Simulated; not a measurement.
`C/N=C(\C)[SiH3]`, relaxed with RKS PBE0-D4/def2-TZVP from a PBE-D4/def2-SVP geometry. The force threshold is 0.005 eV/Å; the program also tests the step.

The species carries charge 0 and has multiplicity 1.

Start:

```xyz
14

C    -0.115    1.637    1.331
N    -0.476    0.257    1.059
C    -0.102   -0.283   -0.051
C     0.708    0.416   -1.126
Si   -0.599   -2.114   -0.257
H    -0.512    1.948    2.317
H     0.988    1.795    1.342
H    -0.522    2.333    0.561
H     0.155    1.294   -1.528
H     1.660    0.810   -0.707
H     0.950   -0.249   -1.977
H    -1.774   -2.444    0.614
H     0.567   -2.991    0.124
H    -0.929   -2.408   -1.701
```

Problem. How much energy does the relaxation release, and in how many steps? (Best estimate.)

Solution. The calculation gave: 6.62 kJ/mol, in 13 steps, 1 of them rejected.

Problem. Which bonds change most? (Estimate.)

Solution. Computed: C3–Si5 from 1.909 to 1.887 Å; Si5–H12 from 1.500 to 1.480 Å; Si5–H14 from 1.509 to 1.490 Å; Si5–H13 from 1.508 to 1.490 Å.

Problem. Give the relaxed structure. (Estimate.)

Solution. The calculation gave: 
```xyz
14

C    -0.189    1.664    1.264
N    -0.545    0.283    1.022
C    -0.093   -0.290   -0.021
C     0.799    0.369   -1.040
Si   -0.606   -2.091   -0.262
H    -0.630    1.993    2.205
H     0.898    1.802    1.325
H    -0.553    2.321    0.465
H     0.313    1.253   -1.465
H     1.730    0.709   -0.575
H     1.055   -0.305   -1.858
H    -1.475   -2.539    0.849
H     0.614   -2.942   -0.342
H    -1.318   -2.228   -1.565
```

Wall time of a run on this molecule (14 atoms): PBE0-D4/def2-TZVP relaxation, 54 s. It ran on 4 threads of Arm Neoverse V1. The host was shared, so the time is rough. The program was a development build.
